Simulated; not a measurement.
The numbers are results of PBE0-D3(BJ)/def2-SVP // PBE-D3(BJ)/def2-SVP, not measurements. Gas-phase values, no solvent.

Reference species: cubic cage (HSiO1.5)7(methylSiO1.5) (neutral, multiplicity 1).

```json
{
 "LUMO": "0.56 eV",
 "HOMO": "-8.84 eV",
 "HOMO–LUMO gap": "9.39 eV",
 "dipole_moment": "1.20 D"
}
```

Changed species: cubic cage (HSiO1.5)7(isopropylSiO1.5) (Y = isopropyl; the reference has Y = methyl).

Q: Give the shifts of the LUMO, HOMO, HOMO–LUMO gap and dipole moment.

A: the LUMO falls by 0.02 eV, to 0.54 eV; the HOMO goes up by 0.38 eV, to -8.46 eV; the HOMO–LUMO gap decreases by 0.40 eV, to 8.99 eV; the dipole moment drops by 0.08 D, to 1.12 D.
